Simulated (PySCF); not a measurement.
Frontier orbitals and the lowest excitations

Compound: (Me2In-mu-NHMe)2, C6H20In2N2.
Cartesian coordinates in Å at the PBE0-D3(BJ)/def2-SVP level; atoms count from 1:
```
atom  x, y, z in Å
In1    0.3153    0.1702    1.6366
C2     2.2787    0.7513    2.3486
C3    -1.5455   -0.2897    2.6446
N4     0.6417   -1.3953    0.0625
C5    -0.1721   -2.6023    0.1411
In6    0.2504   -0.0099   -1.6604
C7     2.1813    0.4781   -2.5186
C8    -1.6521   -0.5921   -2.5166
N9    -0.1658    1.5314   -0.0835
C10   -1.4830    2.1557   -0.0907
H11    2.9658    0.8775    1.4976
H12    2.6988   -0.0116    3.0212
H13    2.2347    1.7022    2.9006
H14   -1.4151   -1.1258    3.3477
H15   -1.9092    0.5790    3.2135
H16   -2.3179   -0.5717    1.9132
H17    1.6280   -1.6582    0.0602
H18   -1.2406   -2.3365    0.1327
H19   -0.0076   -3.2867   -0.7110
H20    0.0053   -3.1809    1.0660
H21    2.8956    0.7321   -1.7203
H22    2.1052    1.3382   -3.2008
H23    2.5867   -0.3716   -3.0882
H24   -1.5697   -1.5624   -3.0289
H25   -2.4115   -0.6853   -1.7254
H26   -2.0057    0.1501   -3.2475
H27    0.5484    2.2588   -0.1317
H28   -1.6736    2.7449   -1.0061
H29   -1.6445    2.8270    0.7723
H30   -2.2657    1.3829   -0.0419
```

Computed, not measured: PySCF 2.14.0, density-fitted response routines, TDDFT CAM-B3LYP/def2-SVPD, vertical, gas phase, core orbitals frozen in the response, def2 core potentials past Kr. Spin–orbit coupling is left out.

Kohn–Sham orbitals with the atoms that hold most of them (Löwdin shares over 4%, at most four atoms; ? is withheld):

```json
{"orbital": "HOMO-3", "ε (eV)": "-8.62", "atoms": "N9 27%, N4 27%, C10 7%, C5 7%"}
{"orbital": "HOMO-2", "ε (eV)": "-8.44", "atoms": "C8 16%, C7 15%, C2 13%, C3 12%"}
{"orbital": "HOMO-1", "ε (eV)": "-8.42", "atoms": "C3 18%, C8 15%, C2 14%, C7 11%"}
{"orbital": "HOMO", "ε (eV)": "?", "atoms": "N4 21%, N9 21%, C7 8%, C2 8%"}
{"orbital": "LUMO", "ε (eV)": "0.26", "atoms": "?"}
{"orbital": "LUMO+1", "ε (eV)": "0.63", "atoms": "In1 31%, In6 31%"}
{"orbital": "LUMO+2", "ε (eV)": "0.90", "atoms": "In6 19%, In1 19%, C10 7%, C5 7%"}
```

Q: Give the leading atoms of the LUMO.

A: In6 (bonded to 2 C and 2 N) 29%; In1 (bonded to 2 C and 2 N) 29%.

Q: What is the HOMO energy, and the HOMO–LUMO gap?

A: ε(HOMO) = -7.89 eV; the gap is 8.15 eV (0.2994 hartree).

Q: The HOMO–LUMO gap is 8.15 eV. Where does the response calculation put the lowest singlet, and from which orbitals?

A: S1 is at 5.70 eV (f = 0.082), 2.45 eV below the gap, made of HOMO→LUMO (81%), HOMO-3→LUMO+2 (10%). Without the coupling terms of the response equations the lowest excitation would equal the gap.

Q: One configuration dominates each of S1 and S5. Which, and how do the shares of the two leading atoms of either orbital change from the occupied to the empty one?

A: 
- S1 (5.70 eV, f 0.082), HOMO→LUMO (81%): N4 21% → at most 4%, N9 21% → at most 4%, In6 at most 8% → 29%, In1 at most 8% → 29%
- S5 (6.39 eV, f 0.0060), HOMO→LUMO+1 (77%): N4 21% → at most 4%, N9 21% → at most 4%, In1 at most 8% → 31%, In6 at most 8% → 31%

Löwdin shares depend on the basis, the more so with diffuse functions.

One conformer stands for the species.

Time and hardware: the TDDFT CAM-B3LYP/def2-SVPD run behind this (30 atoms in its input) took 2.4 min of wall time on 2 threads of Intel Xeon 6975P-C, with a peak memory of 3.9 GiB. The host was shared with other jobs, which can slow a run.
